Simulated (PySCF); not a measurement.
Identify the unknown among the candidates.

All candidates are C5H12O2Si.

| technique | computed result |
| --- | --- |
| 1H NMR | chemical shifts (computed TMS as zero) by class: 4.70 (3 H), 2.20 (2 H), 1.40 (2 H), 1.10 (2 H), 1.08 (3 H) ppm [GIAO CAM-B3LYP/pcSseg-1] |
| Rotational structure | rotational constants A, B, C: 7.405, 0.557, 0.528 GHz [PBE0-D3(BJ)/def2-SVP] |
| Polarisability | 94.2 au [CAM-B3LYP/def2-SVPD] |
| Valence photoelectron | vertical ionisation energy: 10.53 eV [ΔSCF CAM-B3LYP/def2-SVPD] |
| UV, first state | lowest singlet excitation: 5.92 eV (209 nm, f = 0.000) [TDDFT CAM-B3LYP/def2-SVPD] |
| 13C NMR | chemical shifts (computed TMS as zero) by class: 185.5 (1 C), 37.2 (1 C), 29.4 (1 C), 25.8 (1 C), 16.4 (1 C) ppm [GIAO CAM-B3LYP/pcSseg-1] |

Electronic properties: PySCF, gas phase, density fitting. Levels stand in brackets. Isolated species at its PBE0-D3(BJ)/def2-SVP geometry (one conformer only). Each NMR value is the plain mean over a class of atoms that symmetry, rotation or inversion makes alike.

Question: Which candidate is it?
A. `CCCCC(=O)O[SiH3]`
B. `C=CO[SiH2]OC(C)C`
C. `CCO[C@@H]1CO[SiH2]C1`
D. `CCC[SiH]1OCCO1`

Answer: A. It is `CCCCC(=O)O[SiH3]`. Numbering: `[CH3:1][CH2:2][CH2:3][CH2:4][C:5](=[O:6])[O:7][SiH3:8]`. Its formula, C5H12O2Si, gives 1 degree of unsaturation: 0 rings and 1 π bond in the structure found. 5 carbons fall into 5 classes; from least to most shielded: carbonyl carbon [C5] (185.5 ppm), sp3 carbon next to a carbonyl [C4] (37.2 ppm), chain CH2 carbon [C3] (29.4 ppm), chain CH2 carbon [C2] (25.8 ppm), methyl carbon [C1] (16.4 ppm). Hydrogen classes from least to most shielded: 3 H on an oxygen-bound silicon, Si8 (4.70 ppm), 2 H on an sp3 carbon next to a carbonyl, C4 (2.20 ppm), 2 H on a chain CH2 carbon, C3 (1.40 ppm), 2 H on a chain CH2 carbon, C2 (1.10 ppm), 3 H on a methyl carbon, C1 (1.08 ppm). The first electron is taken from the HOMO, whose largest Löwdin shares are 0.65 on the carbonyl oxygen, 0.10 on the oxygen singly bound to a carbonyl carbon, 0.09 on the sp3 carbon next to a carbonyl and 0.08 on the carbonyl carbon. By its constants the optimised geometry is an asymmetric top.

The others, at the same levels:
- `CCO[C@@H]1CO[SiH2]C1` fails: its computed 13C shifts are 81.3 (1 C), 74.0 (1 C), 66.9 (1 C), 17.6 (1 C), 16.0 (1 C) ppm, 1H shifts are 5.04 (1 H), 4.89 (1 H), 4.16 (1 H), 3.62 (1 H), 3.54 (1 H), 3.43 (1 H), 3.04 (1 H), 1.35 (1 H), 1.26 (3 H), 0.82 (1 H) ppm and rotational constant A is 4.763 GHz (against 7.405 GHz).
- `CCC[SiH]1OCCO1` fails: its computed lowest singlet excitation is 7.34 eV (169 nm, f = 0.006) (against 5.92 eV), vertical ionisation energy is 9.91 eV (against 10.53 eV) and static isotropic polarisability is 88.5 au (against 94.2 au).
- `C=CO[SiH2]OC(C)C` fails: its computed lowest singlet excitation is 6.64 eV (187 nm, f = 0.030) (against 5.92 eV), vertical ionisation energy is 9.19 eV (against 10.53 eV) and rotational constant A is 3.975 GHz (against 7.405 GHz).

Each candidate is one conformer, not necessarily the lowest. Dipoles, sizes and rotational constants follow the conformer. The torsions of the flexible species, by atom-mapped SMILES:
- `[CH3:1][CH2:2][CH2:3][CH2:4][C:5](=[O:6])[O:7][SiH3:8]`: C1–C2–C3–C4 180°, C2–C3–C4–C5 178°, C3–C4–C5–O6 -7°, C4–C5–O7–Si8 178°
- `[CH2:1]=[CH:2][O:3][SiH2:4][O:5][CH:6]([CH3:7])[CH3:8]`: C1–C2–O3–Si4 -8°, C2–O3–Si4–O5 -175°, O3–Si4–O5–C6 61°, Si4–O5–C6–C7 98°

The conformers of `CCO[C@@H]1CO[SiH2]C1` and `CCC[SiH]1OCCO1` aren't listed.

Wall times with 20 atoms in the input: CAM-B3LYP/pcSseg-1 NMR shielding (2 runs), 48 to 72 s each; PBE0-D3(BJ)/def2-SVP geometry optimisation (3 runs), 2 to 4.9 min each; TDDFT CAM-B3LYP/def2-SVPD (3 runs), 4.5 to 11 min each. They ran on one thread of Arm Neoverse N1 or Arm Neoverse V1. The times give a sense of scale, and aren't a controlled comparison. The hosts were shared with other jobs.
